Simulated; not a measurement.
One composition, many first guesses: C6H12, drawn as CCC=C(C)C. Multiplicity 1 throughout.

Start A:

```xyz
18

C     -0.4664     0.0904     2.1187
C     -1.2902     0.6228     0.9506
C     -0.4115     0.9101    -0.2413
C      0.3460    -0.0132    -0.8738
C      0.3429    -1.4675    -0.4650
C      1.2029     0.4311    -2.0312
H      0.0479    -0.8506     1.8281
H      0.3010     0.8405     2.4037
H     -1.1123    -0.1065     2.9993
H     -1.7754     1.5711     1.2667
H     -2.1020    -0.0906     0.6973
H     -0.3802     1.9407    -0.5869
H      1.3567    -1.8089    -0.1697
H      0.0075    -2.0988    -1.3142
H     -0.3309    -1.6229     0.4019
H      1.7696    -0.4149    -2.4728
H      1.9315     1.1952    -1.6865
H      0.5629     0.8718    -2.8248
```
Charge 0, spin multiplicity 1.

The numbers are results of PBE-D3(BJ)/def2-TZVP, restricted, not measurements.

|  | start | first stationary point | final structure | point group; torsions C1-C2-C3-C4, H7-C1-C2-C3, C6-C4-C5-H13 (°) | ΔE (kcal/mol) |
|---|---|---|---|---|---|
| A | torsions set: C1-C2-C3-C4 = 60 deg, H7-C1-C2-C3 = -60 deg, C6-C4-C5-H13 = 60 deg | minimum | same bonds | C1; 117, -63, 57 | 0.0 |
| B | torsions set: C1-C2-C3-C4 = 120 deg, H7-C1-C2-C3 = -120 deg, C6-C4-C5-H13 = 180 deg | minimum | same bonds | C1; 117, -63, 179 | 0.0 |
| C | torsions set: C1-C2-C3-C4 = 60 deg, H7-C1-C2-C3 = 0 deg, C6-C4-C5-H13 = -60 deg | minimum | same bonds | C1; 117, 57, -60 | 0.0 |
| D | torsions set: C1-C2-C3-C4 = 0 deg, H7-C1-C2-C3 = -120 deg, C6-C4-C5-H13 = -120 deg | minimum | same bonds | Cs; 0, -180, -58 | 3.8 |
| E | flat 2D drawing taken as the geometry | minimum of the loosely bound pieces | complex of C6H10 + H2 (closest contact H···H 2.7 Å), C=C(C)/C=C\C.[H][H] | C1 | 34.7 |
| F | force-field geometry of the drawing | minimum | same bonds | C1; 117, 57, 57 | 0.0 |
| G | torsions set: C1-C2-C3-C4 = 60 deg, H7-C1-C2-C3 = -120 deg, C6-C4-C5-H13 = 120 deg | minimum | same bonds | C1; 117, -63, 57 | 0.0 |
| H | torsions set: C1-C2-C3-C4 = 120 deg, H7-C1-C2-C3 = 120 deg, C6-C4-C5-H13 = -120 deg | minimum | same bonds | C1; 117, 177, -60 | 0.0 |

ΔE is the electronic energy of the final structure above the lowest one found. Bonds are judged by distance (1.2 times the sum of covalent radii, 1.32 for bridging hydrogen, 1.5 where pieces are held stiffly; atoms across a flat four-ring of two O, N, S or halogen bridges, and doubly bridged s-block atoms, are not joined). An optimiser finds the nearest stationary point, so a lower structure may exist.
E: The run left the plane of its flat start without a push: numerical noise or an electronic solution of lower symmetry broke it.
E: Distances between the pieces and their soft modes are only loosely converged.
